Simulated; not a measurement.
`CC[SiH](F)[AlH2]` + `O[SiH2][AlH2]` → `[AlH2][O][SiH2][AlH2]` + `CC[SiH2]F`  (cleavage of the Al–Si bond)

Gas-phase electronic energies from the program, PBE0-D4/def2-TZVP geometries. CBS: MP2 limit from def2 TZ/QZ plus the TZ coupled-cluster correction, frozen cores. This one scheme is used for every species. DFT in def2-TZVPP. One conformer a species, not always the lowest.

CCSD(T)/CBS gives -176.7 kJ/mol.

**Question.** Another level gave -173.8 kJ/mol. Which?
A. SCS-MP2/def2-TZVPP
B. PBE-D4/def2-TZVPP
C. CCSD/def2-TZVPP
D. ωB97X-V/def2-TZVPP

**Answer.** D. ωB97X-V -173.8, SCS-MP2/def2-TZVPP -189.5, CCSD/def2-TZVPP -180.4, PBE-D4 -151.6 kJ/mol.

Largest T1 diagnostic among the species: 0.013.

From PBE to PBE0 (25 % exact exchange), in def2-TZVPP and without D4, ΔE moves by −7.6 kJ/mol. In def2-TZVPP, CCSD(T) changes the Hartree–Fock value by +19.2 kJ/mol (the triples alone add +2.6 kJ/mol) and MP2 changes it by +9.2 kJ/mol.

CCSD(T)/CBS has its own doubt, a few kJ/mol and more with outer-core shells, so smaller differences from it don't rank the levels.

Wall-clock times of runs on species here: PBE0-D4/def2-TZVP vibrational analysis (3 runs), 1.7 to 2.8 min each. They ran on 2 threads of various AMD EPYC and Arm Neoverse processors, plus one NVIDIA H100 GPU for one of the runs. Shared hosts and GPUs; development build.
